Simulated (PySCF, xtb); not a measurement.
CBrF3, SMILES FC(F)(F)Br.

GFN2-xTB (xtb) at its own geometry gives an orbital gap of 5.18 eV and a dipole moment of 1.03 D.

The structure is a stationary point at B3LYP-D3(BJ)/def2-SVP.

### Question
What does PySCF with M06-2X/def2-TZVP give? (An estimate is asked for; the answer gives what the named calculation found.)

### Answer
gap 10.41 eV (levels -10.52 and -0.11 eV), dipole 0.46 D.
